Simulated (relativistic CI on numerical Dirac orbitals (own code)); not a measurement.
Energy levels of Db57+

Computed by Dirac-Coulomb-Breit CI, KLI orbitals optimised for each configuration, a model potential for QED, unscaled Slater integrals (own radial code, finite nucleus).

Configurations in the expansion (outside the closed core [Ar] 3d10): 4s2.4p6.4d10.4f2, 4s2.4p6.4d9.4f3, 4s2.4p5.4d10.4f3, 4s2.4p6.4d10.4f.5s, 4s2.4p6.4d10.4f.5p, 4s2.4p6.4d10.5s2, 4s.4p6.4d10.4f3, 4s2.4p6.4d9.4f2.5s, 4s2.4p6.4d10.5s.5p, 4s2.4p6.4d10.4f.5d, 4s2.4p6.4d9.4f.5s2, 4s2.4p6.4d9.4f2.5p, 4s2.4p6.4d10.5s.5d, 4s2.4p6.4d10.5p2, 4s2.4p6.4d10.4f.5f, 4p6.4d10.4f4. Levels of other configurations are missing.

The lowest level is 4s2.4p6.4d10.4f2 3H_4, with 79 % of that term; Hund's rules for 4s2.4p6.4d10.4f2 give 3H with J = 4, in agreement.

```tsv
No.	Configuration	Term	J	E (eV)	%	Next component (%)	jj configuration (%)
1	4s2.4p6.4d10.4f2	3H	4	0.000	79	19 1G	4f5/2^2 (100)
2	4s2.4p6.4d10.4f2	3F	2	5.967	66	29 1D	4f5/2^2 (99)
3	4s2.4p6.4d10.4f2	3P	0	21.745	71	29 1S	4f5/2^2 (98)
4	4s2.4p6.4d10.4f2	3H	5	31.257	100		4f5/2 4f7/2 (100)
5	4s2.4p6.4d10.4f2	1G	4	34.210	43	39 3F	4f5/2 4f7/2 (100)
6	4s2.4p6.4d10.4f2	3F	3	34.707	100		4f5/2 4f7/2 (100)
7	4s2.4p6.4d10.4f2	1I	6	41.742	69	31 3H	4f5/2 4f7/2 (96)
8	4s2.4p6.4d10.4f2	3P	2	42.320	51	26 3F	4f5/2 4f7/2 (98)
9	4s2.4p6.4d10.4f2	3P	1	46.754	100		4f5/2 4f7/2 (100)
10	4s2.4p6.4d10.4f2	3H	6	66.300	69	31 1I	4f7/2^2 (96)
11	4s2.4p6.4d10.4f2	3F	4	67.009	59	38 1G	4f7/2^2 (100)
12	4s2.4p6.4d10.4f2	1D	2	75.733	48	44 3P	4f7/2^2 (99)
13	4s2.4p6.4d10.4f2	1S	0	91.840	71	29 3P	4f7/2^2 (98)
14	4s2.4p6.4d9.4f3	5H°	4	356.497	23	22 3G°	4d5/2^5 4f5/2^3 (98)
15	4s2.4p6.4d9.4f3	5H°	3	357.749	37	24 3G°	4d5/2^5 4f5/2^3 (93)
16	4s2.4p6.4d9.4f3	5G°	2	358.912	66	29 3F°	4d5/2^5 4f5/2^3 (94)
17	4s2.4p6.4d9.4f3	3H°	5	359.861	22	21 5I°	4d5/2^5 4f5/2^3 (97)
18	4s2.4p6.4d9.4f3	3L°	7	362.548	34	20 3K°	4d5/2^5 4f5/2^3 (98)
19	4s2.4p6.4d9.4f3	3K°	6	362.638	24	22 3I°	4d5/2^5 4f5/2^3 (98)
20	4s2.4p6.4d9.4f3	3D°	2	363.504	29	18 3P°	4d5/2^5 4f5/2^3 (96)
21	4s2.4p6.4d9.4f3	3P°	1	365.840	26	22 5D°	4d5/2^5 4f5/2^3 (95)
22	4s2.4p6.4d9.4f3	3G°	4	368.225	26	18 3F°	4d5/2^5 4f5/2^3 (96)
23	4s2.4p6.4d9.4f3	3F°	3	370.481	25	23 3D°	4d5/2^5 4f5/2^3 (95)
24	4s2.4p6.4d9.4f3	5D°	0	373.221	52	42 3P°	4d5/2^5 4f5/2^3 (92)
25	4s2.4p6.4d9.4f3	3F°	3	378.672	22	20 5G°	4d5/2^5 4f5/2^3 (93)
26	4s2.4p6.4d9.4f3	3H°	5	379.564	25	17 3I°	4d5/2^5 4f5/2^3 (94)
27	4s2.4p6.4d9.4f3	3P°	1	380.721	23	22 5D°	4d5/2^5 4f5/2^3 (92)
28	4s2.4p6.4d9.4f3	3D°	2	382.170	21	16 5F°	4d5/2^5 4f5/2^3 (92)
29	4s2.4p6.4d9.4f3	3G°	4	383.340	22	20 3H°	4d5/2^5 4f5/2^3 (94)
30	4s2.4p6.4d9.4f3	5H°	5	385.512	39	18 5G°	4d5/2^5 4f5/2^2 4f7/2 (97)
31	4s2.4p6.4d9.4f3	3F°	4	388.150	21	16 5D°	4d5/2^5 4f5/2^2 4f7/2 (96)
32	4s2.4p6.4d9.4f3	5I°	6	388.774	38	23 5H°	4d5/2^5 4f5/2^2 4f7/2 (95)
33	4s2.4p6.4d9.4f3	5D°	3	388.997	22	20 5G°	4d5/2^5 4f5/2^2 4f7/2 (97)
34	4s2.4p6.4d9.4f3	5L°	8	389.066	47	29 3L°	4d5/2^5 4f5/2^2 4f7/2 (99)
35	4s2.4p6.4d9.4f3	3H°	4	389.403	38	32 5G°	4d5/2^5 4f5/2^2 4f7/2 (94)
36	4s2.4p6.4d9.4f3	5G°	3	389.507	36	19 3G°	4d5/2^5 4f5/2^2 4f7/2 (95)
37	4s2.4p6.4d9.4f3	5K°	7	390.373	41	17 3I°	4d5/2^5 4f5/2^2 4f7/2 (98)
38	4s2.4p6.4d9.4f3	3I°	5	392.196	31	24 3G°	4d5/2^5 4f5/2^2 4f7/2 (98)
39	4s2.4p6.4d9.4f3	5D°	2	393.218	33	21 5P°	4d5/2^5 4f5/2^2 4f7/2 (94)
40	4s2.4p6.4d9.4f3	3F°	3	393.806	32	20 3D°	4d5/2^5 4f5/2^2 4f7/2 (94)
41	4s2.4p6.4d9.4f3	3H°	4	394.128	27	22 1G°	4d5/2^5 4f5/2^2 4f7/2 (96)
42	4s2.4p6.4d9.4f3	3M°	9	394.435	34	21 3L°	4d5/2^5 4f5/2^2 4f7/2 (97)
43	4s2.4p6.4d9.4f3	5G°	5	394.619	30	20 3H°	4d5/2^5 4f5/2^2 4f7/2 (95)
44	4s2.4p6.4d9.4f3	3H°	6	394.799	31	25 3K°	4d5/2^5 4f5/2^2 4f7/2 (98)
45	4s2.4p6.4d9.4f3	3F°	2	395.353	27	15 5S°	4d5/2^5 4f5/2^2 4f7/2 (97)
```

Energies count from the lowest computed level; ° marks odd parity. Filled j subshells are mostly left out of the jj labels.

The mean weight of the leading LS term, summed over parents, in these 45 levels is 43 %, and that of the leading jj configuration (from the same eigenvectors) 96 %, so jj coupling describes them better and the LS labels are nominal.

At this charge energies of transitions that change n are usually good to better than 1 %, and those within a shell (Δn = 0) to a few per cent.

LS names give the leading component of a level, which can be under half, so a name can repeat, a term be missing and a line seem to break the LS rules.

The calculation behind this took 1.2 s on one thread (processor not recorded).
